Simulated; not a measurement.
What each rung costs, and what it gives

Saddle point of CH₄NOSi, doublet (CH₃NOSi ([N][C][SiH2][OH]) + H → CH₄NOSi ([N][CH][SiH2][OH]); bonds formed: H1–C4), PBE0-D4/def2-TZVP structure:

H1  (-0.579, -1.177, -1.535)
Si2  (0.536, 0.454, 0.120)
O3  (1.094, -0.914, 0.812)
C4  (-1.230, 0.231, -0.433)
N5  (-2.379, 0.305, -0.578)
H6  (0.504, 1.600, 1.059)
H7  (1.354, 0.719, -1.076)
H8  (0.700, -1.217, 1.631)
(Å)

Barriers are electronic and count from the start structure reached by relaxing down the imaginary mode. Spin–orbit coupling is left out.

Program: an electronic-structure code. Basis: as named in each row. Cores are frozen in the correlated methods; orbitals are unrestricted. B3LYP uses VWN-RPA correlation. Extrapolation: Hartree–Fock as exp(−7.88 √X), correlation as X^−2.97.

Times are rough, for one single point on 4 threads of a shared host (Arm Neoverse V1).

The estimate by CCSD(T) at an estimated basis limit (MP2 extrapolated from triple and quadruple zeta, plus CCSD(T) − MP2 in triple zeta) is 0.239 eV.

```csv
method,basis,time (s),barrier (eV),method less estimate
HF,STO-3G,under 1,0.279,0.040
PBE-D4,STO-3G,under 1,0.043,-0.196
SPW92,def2-SVP,under 1,-0.104,-0.343
PBE-D4,def2-SVP,under 1,0.098,-0.141
B3LYP-D4,6-31G,under 1,0.140,-0.099
SPW92,def2-TZVPP,1,-0.111,-0.350
PBE0-D4,def2-SVP,1,0.152,-0.087
PBE-D4,def2-TZVPP,2,0.090,-0.149
BLYP-D4,def2-TZVPP,2,0.068,-0.171
PBE0-D4,def2-TZVPP,3,0.140,-0.099
B3LYP-D4,def2-TZVPP,3,0.111,-0.128
BHLYP-D4,def2-TZVPP,3,0.165,-0.074
CAM-B3LYP-D4,def2-TZVPP,4,0.141,-0.098
PBE-QIDH,def2-TZVPP,4,0.258,0.019
B2PLYP,def2-TZVPP,4,0.219,-0.020
wB97M-V,def2-SVP,5,0.224,-0.015
r2SCAN-D4,def2-TZVPP,5,0.019,-0.220
CCSD(T),def2-SVP,5,0.316,0.078
RPA on PBE,def2-TZVPP,5,0.270,0.031
r2SCAN0-D4,def2-TZVPP,6,0.043,-0.196
wB97X-V,def2-TZVPP,8,0.236,-0.003
B97M-V,def2-TZVPP,10,0.197,-0.042
wB97M-V,def2-TZVPP,10,0.232,-0.007
MP2,def2-QZVPP,24,0.684,0.445
CCSD(T),def2-TZVPP,130,0.244,0.005
```

All methods are single points on the PBE0-D4 structures; a negative value means that the method puts the saddle structure below the start.

The T1 diagnostic stays at or below 0.033. ⟨S²⟩ of the unrestricted Hartree–Fock references: 0.75 to 0.93 (a pure state has 0.75). The unrestricted reference is spin-contaminated, which hurts MP2 most.

Labels in which every atom is bracketed show which atoms are joined, not bond orders.
